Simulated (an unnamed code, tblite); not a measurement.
Cost and result up the ladder for Mg8O8 (started as a model of: 2x2x4 MgO rock-salt block) (16 atoms). Total charge 0; singlet. Geometry: r2SCAN-D4/def2-SVP.

Cartesian coordinates in Å:
```
Mg 1.594 2.697 -0.450
O 1.433 1.001 0.460
Mg 1.032 -0.735 1.217
O 0.663 -2.493 2.010
O 1.291 1.999 -2.243
Mg 0.958 0.232 -1.454
O 0.654 -1.529 -0.709
Mg 0.199 -3.150 0.236
O -0.252 3.256 -0.176
Mg -0.613 1.512 0.651
O -0.993 -0.187 1.498
Mg -1.217 -1.997 2.133
Mg -0.576 2.450 -1.919
O -1.093 0.714 -1.250
Mg -1.377 -1.009 -0.414
O -1.703 -2.762 0.409
```

The unnamed code on 4 threads of Arm Neoverse V2 on a shared host; xTB runs through tblite. Times are rough, summed over both states, and most runs start from the orbitals of an earlier one. PBE0-D4/def2-SVP serves as the yardstick here, not as an exact answer. The other state is a triplet.

The xTB rows come from tblite. HOMO above LUMO, or a gap near zero within one spin, warns that the state may not be the lowest or that an electron is smeared out.

xTB has no spin-polarisation term.

```csv
level,functions,wall time
GFN1-xTB,64,-
GFN2-xTB,104,-
PBE-D4/def2-SVP,256,46 s
PBE0-D4/def2-SVP (with forces),256,88 s
```

Question: Estimate what each level gives for the vertical triplet (eV).

Answer: 
| level | vertical triplet (eV) | difference from PBE0-D4/def2-SVP (eV) | remarks |
| --- | --- | --- | --- |
| GFN1-xTB | 1.48 | -1.87 | – |
| GFN2-xTB | 0.61 | -2.74 | – |
| PBE-D4/def2-SVP | 2.53 | -0.83 | gap within one spin near zero (triplet) |
| PBE0-D4/def2-SVP (with forces) | 3.36 | 0.00 | – |
